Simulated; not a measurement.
Np, 93 electrons, occupied as [Rn] 5f4.5 6d0.5 7s2 (fractional occupations, a model configuration). Method: scalar-relativistic Kohn-Sham, LDA (Slater exchange, Perdew-Wang correlation), spin-polarised, spherical densities, point nucleus; open shells are filled with parallel spins first (spin-orbit coupling, left out, can overturn this in heavy ions); computed with a radial shooting solver on a logarithmic mesh with Libxc functionals.

Radial electron density D(r) = 4 pi r^2 rho(r):

```
   r/bohr * D(r) (the largest magnitude, 183, reaches the edge; | marks zero)
 0.000631 |   *
 0.000869 |     *
 0.001197 |        *
 0.001661 |            *
 0.002288 |                  *
  0.00315 |                        *
 0.004339 |                               *
 0.005975 |                                     *
 0.008294 |                                       *
  0.01142 |                                      *
  0.01573 |                                   *
  0.02166 |                                     *
  0.02983 |                                               *
  0.04141 |                                                      *
  0.05703 |                                                *
  0.07853 |                                           *
   0.1082 |                                                   *
   0.1489 |                                            *
   0.2068 |                                *
   0.2847 |                                     *
   0.3921 |                         *
     0.54 |            *
   0.7436 |          *
    1.024 |     *
    1.422 |  *
    1.958 | *
    2.696 |*
    3.713 *
    5.113 *
    7.098 *
    9.775 *
    13.46 *
```

D(r) has 4 maxima, at r = 0.00836, 0.0417, 0.116, 0.287 bohr, and minima at 0.0170, 0.0737, 0.205 bohr, inside which lie 1.84, 10.84, 30.10 electrons.

Cost: the run behind this needed 0.45 s of wall time on one thread (processor not recorded).
